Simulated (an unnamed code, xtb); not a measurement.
C3H9BF2Si2: which of two isomers lies lower

We compare a, `C[SiH2]/C=C(/[SiH3])B(F)F`, a singlet, with b, `C[C@@H]1[SiH2]C[Si@H]1B(F)F`, a singlet. Both are isolated molecules in the gas phase, relaxed with r2SCAN-D4/def2-SVP; each stands in its lowest conformer found.

**Question.** Estimate E(b) − E(a) at the level CCSD(T)/def2-SVP + ΔMP2/def2-TZVPP.

**Answer.** Not settled: CCSD(T)/def2-SVP + ΔMP2/def2-TZVPP gives E(b) − E(a) = −2.8 kcal/mol, but this leans on the basis-set step: CCSD(T) alone gives +1.0 kcal/mol.

How the difference moves with the method:

```json
{"level": "GFN2-xTB", "geometry": "GFN2-xTB", "E(b) − E(a) (kcal/mol)": "+8.2", "departure from the last row (kcal/mol)": "+11.0", "job, with rough time for the two": "optimisation"}
{"level": "HF/STO-3G", "geometry": "GFN2-xTB", "E(b) − E(a) (kcal/mol)": "−16.4", "departure from the last row (kcal/mol)": "−13.7", "job, with rough time for the two": "single point, 0.52 s"}
{"level": "r2SCAN-D4/def2-SVP//GFN2-xTB", "geometry": "GFN2-xTB", "E(b) − E(a) (kcal/mol)": "+0.4", "departure from the last row (kcal/mol)": "+3.2", "job, with rough time for the two": "single point, 5.6 s"}
{"level": "r2SCAN-D4/def2-SVP", "geometry": "r2SCAN-D4/def2-SVP", "E(b) − E(a) (kcal/mol)": "−3.5", "departure from the last row (kcal/mol)": "−0.7", "job, with rough time for the two": "optimisation, 2.3 min"}
{"level": "HF/def2-SVP", "geometry": "r2SCAN-D4/def2-SVP", "E(b) − E(a) (kcal/mol)": "+6.4", "departure from the last row (kcal/mol)": "+9.1", "job, with rough time for the two": "part of the CCSD(T) run"}
{"level": "MP2/def2-SVP", "geometry": "r2SCAN-D4/def2-SVP", "E(b) − E(a) (kcal/mol)": "−1.4", "departure from the last row (kcal/mol)": "+1.4", "job, with rough time for the two": "part of the CCSD(T) run"}
{"level": "CCSD(T)/def2-SVP", "geometry": "r2SCAN-D4/def2-SVP", "E(b) − E(a) (kcal/mol)": "+1.0", "departure from the last row (kcal/mol)": "+3.8", "job, with rough time for the two": "single point"}
{"level": "CCSD(T)/def2-SVP + ΔMP2/def2-TZVPP", "geometry": "r2SCAN-D4/def2-SVP", "E(b) − E(a) (kcal/mol)": "−2.8", "departure from the last row (kcal/mol)": "", "job, with rough time for the two": "single point, 2.9 min"}
```

As drawn, b has 1 C–C, 1 C–Si, 1 B–Si, 2 C–H in place of 1 C=C, 1 C–B, 2 Si–H. Structure a has no ring, b a 4-membered ring.

GFN2-xTB, HF/def2-SVP, CCSD(T)/def2-SVP put the two in the other order. r2SCAN-D4/def2-SVP//GFN2-xTB finds them nearly level. The largest departure from CCSD(T)/def2-SVP + ΔMP2/def2-TZVPP is that of HF/STO-3G, 13.7 kcal/mol. The last row adds to CCSD(T) the change of the MP2 difference between the two basis sets, here −3.8 kcal/mol, a large step that makes the value less sure.

With thermal terms from frequencies at re-optimised GFN2-xTB minima (ideal gas, soft modes damped towards free rotors, one conformer each, 298.15 K, 1 atm): the zero-point term adds +4.5 kcal/mol; ΔH is +1.0 and ΔG +2.8 kcal/mol.

The correlated steps freeze 16 core orbitals. Mirror images aren't counted in ΔG. Run with the unnamed code, xtb 6.7.1; the last row on 4 threads of Arm Neoverse V1 on a shared host.
